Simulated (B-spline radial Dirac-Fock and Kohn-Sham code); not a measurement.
**Magnetic form factor of the 3d shell of Cf⁷⁹⁺**

System: californium as Cf⁷⁹⁺, configuration [Ar] 3d1.

The run's input, task.json:

```json
{"items": [{
  "Z": 98,
  "q": 79,
  "cfg": [[1, 0, 2], [2, 0, 2], [2, 1, 6], [3, 0, 2], [3, 1, 6], [3, 2, 1]],
  "A": 251,
  "rrms": 5.8435,
  "do": ["scatter"],
  "s": [0.0, 0.07, 0.09, 0.1, 0.12, 0.15, 0.18, 0.21, 0.25, 0.3, 0.36, 0.43, 0.52, 0.62, 0.73, 0.88, 1.05, 1.25, 1.49, 1.78, 2.13, 2.54, 3.03],
  "pz": [0, 0.1, 0.2, 0.3, 0.4, 0.5, 0.6, 0.8, 1.0, 1.2, 1.4, 1.6, 1.8, 2.0, 2.5, 3.0, 4.0, 5.0, 7.0, 10.0, 15.0, 20.0, 30.0, 40.0, 60.0, 100.0],
  "hv_scatter": [2000, 5000, 10000, 17479.3, 20000, 100000, 200000, 1000000]
}]}
```

Command: `python xray_run.py task.json out`

Level of theory: Dirac-Fock densities; a radial B-spline solver. ⟨j_K⟩ is the integral of the 3d radial density with the spherical Bessel function j_K(4πsr), s = sin θ/λ.

```csv
s (Å⁻¹),⟨j0⟩,⟨j2⟩,⟨j4⟩
0,1.0000,0.0000,0.0000
0.07,0.9994,0.0002,0.0000
0.09,0.9990,0.0004,0.0000
0.1,0.9988,0.0005,0.0000
0.12,0.9983,0.0007,0.0000
0.15,0.9974,0.0011,0.0000
0.18,0.9962,0.0015,0.0000
0.21,0.9948,0.0021,0.0000
0.25,0.9927,0.0029,0.0000
0.3,0.9895,0.0042,0.0000
0.36,0.9849,0.0060,0.0000
0.43,0.9785,0.0086,0.0000
0.52,0.9687,0.0124,0.0001
0.62,0.9559,0.0175,0.0001
0.73,0.9393,0.0239,0.0002
0.88,0.9131,0.0341,0.0005
1.05,0.8785,0.0472,0.0010
1.25,0.8323,0.0645,0.0019
1.49,0.7703,0.0868,0.0036
```

Radial moments of the shell: ⟨r²⟩ = 0.01593, ⟨r⁴⟩ = 0.0004219, ⟨r⁶⟩ = 1.673e-05 in powers of bohr.

Values without a named source are computed, but for edge energies of neutral atoms, which are taken from tables.
